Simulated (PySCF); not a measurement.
# Substituent effects on chemical shifts

Parent skeleton `[CH2:1]1[CH2:2][SiH2:3][NH:4][SiH2:5]1`; one hydrogen on atom 3 is replaced by X. Hydrogens on one atom are averaged.

Theoretical values (PySCF 2.14): GIAO PBE0/pcSseg-1 shieldings, geometry: PBE0-D3(BJ)/def2-SVP. No solvent, one conformer, relativity neglected, averaged over atoms made equivalent by symmetry, fast rotation or ring inversion.

Shifts are taken against calculated references (same method and geometry level): 13C (184.41 ppm) and 29Si (351.99 ppm) and 1H (31.27 ppm) vs TMS; NH3 for 15N (265.67 ppm).

Parent (X = H): C1 6.0, C2 6.0, Si3 -18.6, N4 8.2, Si5 -18.6, H(C1) 1.03, H(C2) 1.03, H(Si3) 4.87, H(Si5) 4.87 ppm. Effects are Δδ = δ(X) − δ(H), positive for deshielding.

(1) Give Δδ (ppm) for X = CH2OCH3, CH2SiH3, allyl, N(SiH3)2, nPr.

(2) Which position responds most, and to which substituents?

Answers

(1) 
```
       X                             SMILES    C1    C2    Si3     N4   Si5  H(C1)  H(C2)  H(Si3)  H(Si5)
 CH2OCH3               COC[Si@H]1CC[SiH2]N1  +0.3  -2.8  +18.6   +7.9  -0.6  -0.06  +0.01   -0.08   -0.02
 CH2SiH3          [SiH3]C[Si@@H]1CC[SiH2]N1  +0.7  +3.3  +20.7  +14.6  -2.4  -0.02  -0.19   +0.07   -0.01
   allyl              C=CC[Si@H]1CC[SiH2]N1  +0.3  +1.7  +21.9  +14.5  -1.4  -0.04  -0.16   -0.21   +0.01
N(SiH3)2  [SiH3]N([SiH3])[Si@@H]1CC[SiH2]N1  +0.1  +4.2  +20.4  +25.1  -4.2  -0.06  -0.20   +0.39   +0.02
     nPr               CCC[Si@H]1CC[SiH2]N1  +0.3  +2.3  +23.9  +10.1  -1.8  -0.02  -0.20   -0.02   -0.01
```

(2) N4: from +7.9 ppm with CH2OCH3 to +25.1 ppm with N(SiH3)2.

Experimental scales use liquid or dissolved standards, which lie at an offset from isolated NH3 (liquid NH3: subtract about 20 ppm).

Cost: 6 timed runs behind this (PBE0/pcSseg-1 NMR shielding; inputs of 14 to 23 atoms) took 16 to 48 s of wall time each (median 41 s), on one thread of Intel Xeon 6975P-C or Intel Xeon Platinum 8488C (where recorded). Some hosts were shared, so the times are rough.
